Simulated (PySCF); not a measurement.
PySCF was given this input:
```python
from pyscf import gto, scf, dft

mol = gto.Mole()
mol.atom = '''
    Si   -0.924080    0.235043    0.078485
    Si    1.185323   -0.255263   -0.129047
    H    -2.081109    1.113487   -0.181784
    H    -1.576299   -0.830409    0.889656
'''
mol.basis = 'sto-3g'
mol.charge = 0
mol.spin = 0
mol.verbose = 3
mol.build()

mf = dft.RKS(mol)
mf.xc = 'lda,vwn'
mf.kernel()
```

Task: What number of basis functions does SVWN5/STO-3G (PySCF) give?

Result: 20

Task: Predict the dipole moment from SVWN5/STO-3G.

Result: 0.89 D
